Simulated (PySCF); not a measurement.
## Computed properties of CH3ClF2OSi, SMILES OC[Si](F)(F)Cl

CH3ClF2OSi, SMILES C([Si](F)(F)Cl)O. Coordinates come from a B3LYP-D3(BJ)/def2-SVP optimisation. This is a generated structure with no PubChem entry under its InChIKey; it may be hypothetical. One conformer was computed; it need not be the lowest. All values are computed for the isolated molecule unless a solvent is named; none is compared with measurement here.

**Structure.** All 21 harmonic modes at B3LYP-D3(BJ)/def2-SVP (PySCF) are real, so it is a minimum. With heavy atoms numbered as in [OH:1][CH2:2][Si:3]([F:4])([F:5])[Cl:6], the shortest bond between them is O1–C2 at 1.416 Å and the longest Si3–Cl6 at 2.058 Å.

**Vibrations.** The strongest infrared lines (harmonic, unscaled, degenerate partners summed) lie at 907 cm⁻¹ (173 km/mol, F 50 %, Si 43 %), 972 cm⁻¹ (152 km/mol, Si 49 %, F 47 %), 373 cm⁻¹ (146 km/mol, H 47 %, O 18 %, F 14 %, Si 12 %, C 9 %). The softest mode is at 79 cm⁻¹ and the zero-point energy is 31.6 kcal/mol.

**Electronic structure.** B3LYP/def2-TZVP (PySCF) places the frontier levels at -8.11 and -0.04 eV, a gap of 8.07 eV, and gives a dipole moment of 1.69 D and a mean polarisability of 49.5 bohr³. PBE/def2-TZVP (PySCF) at the same geometry gives -6.72 and -0.70 eV, so its gap is 2.05 eV narrower. An orbital gap is neither the optical nor the fundamental gap.

**Excitations.** TDA-ωB97X/def2-SVPD (PySCF) has S1 at 7.32 eV (169 nm, f = 0.010, weak); the most intense of the 10 singlets computed lies at 8.98 eV (f = 0.09). T1 (TDA) is at 6.86 eV, 0.46 eV under S1. TDA-PBE/def2-SVPD (PySCF) puts S1 at 5.97 eV. No vertical singlet excitation falls in the visible range (under 3.1 eV).

**NMR.** GIAO shifts at B3LYP/pcSseg-1 (PySCF) (non-relativistic, atoms alike by connectivity averaged): ¹³C at 56.2 ppm against TMS; ¹H from 0.2 to 3.9 ppm against TMS; ²⁹Si at -23.3 ppm against TMS; ¹⁹F at -141.2 ppm against CFCl3. Without spin–orbit terms, shifts of atoms bonded to Cl or Br come out too high.

**Solvation.** SMD-ωB97X/6-31G* (PySCF) gives -5.0 kcal/mol in water, -6.1 kcal/mol in acetone, -5.6 kcal/mol in N,N-dimethylformamide (1 M in both phases, gas-phase geometry).
